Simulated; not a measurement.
Rg I, 111 electrons, occupied as [Rn] 5f14 6d10 7s1 (a chosen configuration; the ground configuration is not known). All-electron calculation, scalar-relativistic Kohn-Sham, PBE, spin-unpolarised, spherical densities, finite nucleus; Fermi nuclear charge, rms radius 6.05 fm (estimated from 0.836 A^(1/3) + 0.57 fm). Program: a radial shooting solver on a logarithmic mesh with Libxc functionals.

Unscreened Slater integrals over Kohn-Sham orbitals (eV).

integral     value
F0(6d,6d)   13.319
F2(6d,6d)   6.8958
F4(6d,6d)   4.5543
F0(6d,7s)   10.803
G2(6d,7s)   3.8864
F0(6d,6p)   15.731
F2(6d,6p)   7.4346
G1(6d,6p)   8.1763
G3(6d,6p)   5.1267
F0(6d,5f)   17.039
F2(6d,5f)   4.7966
F4(6d,5f)   2.3381
G1(6d,5f)   1.5854
G3(6d,5f)   1.4217
G5(6d,5f)   1.1464
F0(7s,7s)   9.5510
F0(7s,6p)   11.787
G1(7s,6p)   1.2506
F0(7s,5f)   12.318
G3(7s,5f)  0.46528
F0(6p,6p)   20.421
F2(6p,6p)   11.179
F0(6p,5f)   23.979
F2(6p,5f)   9.6826
G2(6p,5f)   4.6653
G4(6p,5f)   3.7192
F0(5f,5f)   33.640
F2(5f,5f)   17.151
F4(5f,5f)   11.440
F6(5f,5f)   8.5049

Run time: the run behind this took 0.29 s on one thread (processor not recorded).
